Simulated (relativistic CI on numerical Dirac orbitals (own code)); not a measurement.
# Inner-shell lines of Ti16+

Calculated at this level of theory: Dirac-Coulomb-Breit CI, KLI orbitals optimised for each configuration, a model potential for QED, valence Slater integrals scaled by 0.85 (own radial code, finite nucleus).

Configurations in the expansion: 1s²2s²2p², 1s2s²2p³, 1s2s²2p²3p, 1s2s2p³3p, 1s²2s2p³, 1s2s2p⁴. Levels of other configurations are missing.

The table holds the strongest lines. The upper levels have an inner-shell vacancy. Auger decay, open to those above the ionisation limit, is not computed, and radiative decays to configurations outside the model are missing too. Absolute energies can be off by a few tenths of a per cent, so close lines can change order. LS names give the leading component, which can be well under half, for lower levels too. Brackets number the levels in order of energy.

| E (eV) | Upper | Lower | A (s⁻¹) | gA (s⁻¹) |
| --- | --- | --- | --- | --- |
| 4600.5 | 1s2s2p⁴ ¹D2 [37] | 1s²2s2p³ ¹P°1 [15] | 4.92e+13 | 2.46e+14 |
| 4603.0 | 1s2s2p⁴ ³P2 [29] | 1s²2s2p³ ³P°2 [12] | 4.76e+13 | 2.38e+14 |
| 4606.1 | 1s2s2p⁴ ³D3 [31] | 1s²2s2p³ ³P°2 [12] | 7.31e+13 | 5.11e+14 |
| 4606.4 | 1s2s2p⁴ ³P2 [36] | 1s²2s2p³ ¹D°2 [14] | 7.42e+13 | 3.71e+14 |
| 4607.8 | 1s2s2p⁴ ³P2 [36] | 1s²2s2p³ ³S°1 [13] | 7.20e+13 | 3.60e+14 |
| 4608.2 | 1s2s2p⁴ ³D2 [32] | 1s²2s2p³ ³P°1 [11] | 8.73e+13 | 4.36e+14 |
| 4610.0 | 1s2s2p⁴ ³P1 [33] | 1s²2s2p³ ³P°0 [10] | 9.89e+13 | 2.97e+14 |
| 4610.1 | 1s2s2p⁴ ³P0 [34] | 1s²2s2p³ ³P°1 [11] | 2.61e+14 | 2.61e+14 |
| 4611.0 | 1s2s2p⁴ ¹D2 [37] | 1s²2s2p³ ¹D°2 [14] | 7.27e+13 | 3.63e+14 |
| 4611.4 | 1s2s2p⁴ ¹P1 [40] | 1s²2s2p³ ¹P°1 [15] | 1.66e+14 | 4.98e+14 |
| 4611.8 | 1s2s2p⁴ ⁵P3 [26] | 1s²2s2p³ ⁵S°2 [6] | 1.13e+14 | 7.91e+14 |
| 4613.1 | 1s2s²2p³ ³D°3 [19] | 1s²2s²2p² ³P2 [3] | 1.01e+14 | 7.05e+14 |
| 4613.6 | 1s2s²2p³ ³P°2 [21] | 1s²2s²2p² ¹D2 [4] | 5.57e+13 | 2.79e+14 |
| 4613.9 | 1s2s2p⁴ ³P2 [29] | 1s²2s2p³ ³D°3 [9] | 1.04e+14 | 5.22e+14 |
| 4614.4 | 1s2s2p⁴ ³P1 [39] | 1s²2s2p³ ³S°1 [13] | 1.03e+14 | 3.08e+14 |
| 4615.0 | 1s2s2p⁴ ³P2 [29] | 1s²2s2p³ ³D°2 [7] | 1.98e+14 | 9.92e+14 |
| 4615.1 | 1s2s²2p³ ¹P°1 [25] | 1s²2s²2p² ¹S0 [5] | 1.49e+14 | 4.46e+14 |
| 4615.4 | 1s2s²2p³ ³D°2 [18] | 1s²2s²2p² ³P1 [2] | 1.11e+14 | 5.57e+14 |
| 4616.3 | 1s2s2p⁴ ⁵P2 [27] | 1s²2s2p³ ⁵S°2 [6] | 1.14e+14 | 5.68e+14 |
| 4616.9 | 1s2s2p⁴ ³D1 [30] | 1s²2s2p³ ³D°1 [8] | 2.51e+14 | 7.52e+14 |
| 4616.9 | 1s2s2p⁴ ³D3 [31] | 1s²2s2p³ ³D°3 [9] | 1.52e+14 | 1.07e+15 |
| 4618.2 | 1s2s2p⁴ ³D2 [32] | 1s²2s2p³ ³D°3 [9] | 1.31e+14 | 6.56e+14 |
| 4618.4 | 1s2s²2p³ ³S°1 [20] | 1s²2s²2p² ³P2 [3] | 1.35e+14 | 4.06e+14 |
| 4618.4 | 1s2s2p⁴ ⁵P1 [28] | 1s²2s2p³ ⁵S°2 [6] | 1.14e+14 | 3.41e+14 |
| 4618.7 | 1s2s²2p³ ³D°1 [17] | 1s²2s²2p² ³P0 [1] | 1.23e+14 | 3.70e+14 |
| 4620.4 | 1s2s²2p³ ¹D°2 [24] | 1s²2s²2p² ¹D2 [4] | 2.65e+14 | 1.32e+15 |
| 4620.6 | 1s2s2p⁴ ³S1 [35] | 1s²2s2p³ ³P°2 [12] | 1.46e+14 | 4.39e+14 |
| 4620.8 | 1s2s2p⁴ ³P1 [33] | 1s²2s2p³ ³D°2 [7] | 1.68e+14 | 5.03e+14 |
| 4621.5 | 1s2s²2p³ ³S°1 [20] | 1s²2s²2p² ³P1 [2] | 2.32e+14 | 6.97e+14 |
| 4621.9 | 1s2s2p⁴ ¹P1 [40] | 1s²2s2p³ ¹D°2 [14] | 2.80e+14 | 8.39e+14 |
| 4623.2 | 1s2s²2p³ ³P°2 [21] | 1s²2s²2p² ³P2 [3] | 1.47e+14 | 7.34e+14 |
| 4625.1 | 1s2s²2p³ ³P°1 [23] | 1s²2s²2p² ³P2 [3] | 1.56e+14 | 4.69e+14 |
| 4629.4 | 1s2s²2p³ ¹P°1 [25] | 1s²2s²2p² ¹D2 [4] | 2.06e+14 | 6.18e+14 |
| 5266.9 | 1s2s2p³3p ⁵P3 [71] | 1s²2s2p³ ⁵S°2 [6] | 2.89e+13 | 2.02e+14 |
| 5289.5 | 1s2s²2p²3p ³D°3 [55] | 1s²2s²2p² ³P2 [3] | 2.71e+13 | 1.90e+14 |

The calculation behind this needed 0.38 s of wall time on one thread (processor not recorded).
